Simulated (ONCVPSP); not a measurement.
# Building the ONCV potential for Tm (PBE, scalar-relativistic).

ONCVPSP 4.0.1 input, shortened (lines: element, Z, core and valence counts, functional; n l f; lmax; l rc ep ncon nbas qcut; lloc lpopt rc5 dvloc0; l nproj debl; icmod fcfact rcfact), PBE, scalar-relativistic:

```
  Tm 69.00    9    5        4      upf
    1    0    2.00
    2    0    2.00
    2    1    6.00
    3    0    2.00
    3    1    6.00
    3    2   10.00
    4    0    2.00
    4    1    6.00
    4    2   10.00
    4    3   12.00
    5    0    2.00
    5    1    6.00
    5    2    1.00
    6    0    2.00
    3
    0    2.00    0.00    4    7    5.10
    1    1.45    0.00    4    7    6.10
    2    2.35    0.00    4    7    4.40
    3    1.25    0.00    3    8    7.20
    4    5    0.85    0.00
    0    2    0.40
    1    2    3.40
    2    1    3.60
    3    1    1.00
    0    0.00    0.00
```

All-electron outer shells of the reference configuration (PBE, scalar-relativistic, ld1.x):

```json
{"shell": "4d", "level (eV)": "-178.99", "outermost node (bohr)": "0.24", "outermost maximum (bohr)": "0.50"}
{"shell": "5s", "level (eV)": "-57.66", "outermost node (bohr)": "0.59", "outermost maximum (bohr)": "1.08"}
{"shell": "5p", "level (eV)": "-30.39", "outermost node (bohr)": "0.63", "outermost maximum (bohr)": "1.24"}
{"shell": "4f", "level (eV)": "-9.57", "outermost node (bohr)": "–", "outermost maximum (bohr)": "0.49"}
{"shell": "6s", "level (eV)": "-4.49", "outermost node (bohr)": "1.46", "outermost maximum (bohr)": "3.17"}
{"shell": "5d", "level (eV)": "-1.97", "outermost node (bohr)": "0.71", "outermost maximum (bohr)": "1.87"}
```

Task: Does the potential have ghost states?

Result: Ghosts flagged at negative energy: s at -221.4 eV; GHOST(+) flagged for p at 100.0 eV. A true bound ghost makes a file unfit for plane-wave use.

Its largest configuration-test error is +463 meV (4f13 5s2 5p6 5d0 6s0). 3 of 4 tests not solved or not reliable. Not counted: 4f13 5s2 5p5 5d0 6s2 (all-electron energy unsafe for a near-neutral lanthanide with less than one 5d electron, printed error +626 meV).

Cost: the ONCVPSP run behind this took 6.5 s on one thread (processor not recorded).
